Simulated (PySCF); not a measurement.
An unknown is described by computed data only.

Formula: C6H6OP2.

* Dipole: 5.02 D [CAM-B3LYP/def2-SVPD]
* NMR, other nuclei: isotropic shieldings of nuclei other than C and H, by class: -310 (1 O), 3 (2 P) ppm [GIAO PBE0/pcSseg-1]
* Polarisability: 123.4 au [CAM-B3LYP/def2-SVPD]
* 13C NMR: chemical shifts (computed TMS as zero) by class: 203.5 (1 C), 197.1 (1 C), 165.1 (2 C), 149.5 (1 C), 31.3 (1 C) ppm [GIAO PBE0/pcSseg-1]
* Triplet: lowest triplet excitation (Tamm–Dancoff): 2.78 eV [TDA CAM-B3LYP/def2-SVPD]
* UV, first state: lowest singlet excitation: 3.38 eV (366 nm, f = 0.001) [TDDFT CAM-B3LYP/def2-SVPD]
* Rotational structure: rotational constants A, B, C: 2.351, 0.893, 0.650 GHz [GFN2-xTB]

Electronic properties: PySCF, gas phase, density fitting. Levels stand in brackets. The structure is a single GFN2-xTB conformer in the gas phase; no vibrational or solvent corrections. Each NMR value is the plain mean over a class of atoms that symmetry, rotation or inversion makes alike.

Question: Give a SMILES that accounts for the data.

Answer: Numbering: `[CH3:1][c:2]1[cH:3][p:4][c:5]([CH:6]=[O:7])[p:8][cH:9]1`. 6 carbons fall into 5 classes; from least to most shielded: substituted aromatic carbon [C5] (203.5 ppm), aldehyde carbon [C6] (197.1 ppm), aromatic CH carbon [C3/C9] (165.1 ppm, 2 C, up to 6.7 ppm apart in this geometry), substituted aromatic carbon [C2] (149.5 ppm), benzylic-type carbon [C1] (31.3 ppm). The other shieldings belong to: -310 ppm, aldehyde oxygen [O7]; 3 ppm, phosphorus bonded to 2 C [P4/P8]. S1 is mainly HOMO−1→LUMO (weight 0.73); the largest Löwdin shares of the orbital it empties are 0.30 on the aldehyde oxygen, 0.29 on a phosphorus bonded to 2 C, 0.10 on a substituted aromatic carbon and 0.09 on a phosphorus bonded to 2 C, of the orbital it fills 0.21 on a phosphorus bonded to 2 C, 0.15 on a substituted aromatic carbon, 0.14 on a phosphorus bonded to 2 C and 0.11 on the aldehyde oxygen. By its constants the optimised geometry is an asymmetric top. Structure: `c1pc(C=O)pcc1C`. Computed isomers that give other values at the same levels: `CC(=O)c1pcccp1` (13C chemical shifts (computed TMS as zero) by class: 207.7 (1 C), 202.2 (1 C), 163.7 (2 C), 137.3 (1 C), 29.0 (1 C) ppm); `CC(=O)c1ccpcp1` (13C chemical shifts (computed TMS as zero) by class: 203.7 (1 C), 200.9 (1 C), 170.7 (1 C), 161.7 (1 C), 138.4 (1 C), 26.6 (1 C) ppm); `Cc1cpcc(C=O)p1` (13C chemical shifts (computed TMS as zero) by class: 196.1 (1 C), 183.2 (1 C), 175.3 (1 C), 170.4 (1 C), 166.1 (1 C), 30.7 (1 C) ppm). The assignments are read from this structure; whether some other isomer fits the data as well wasn't checked.

The values belong to the conformer `[CH3:1][c:2]1[cH:3][p:4][c:5]([CH:6]=[O:7])[p:8][cH:9]1`: P4–C5–C6–O7 1°.

Wall time of the runs with 15 atoms in the input: PBE0/pcSseg-1 NMR shielding (4 runs), 38 s to 2 min each; TDDFT CAM-B3LYP/def2-SVPD, 73 s. They ran on one thread of Arm Neoverse V1 or Arm Neoverse V2 (where recorded). This isn't a like-for-like benchmark. Some hosts were shared, so the times are rough.
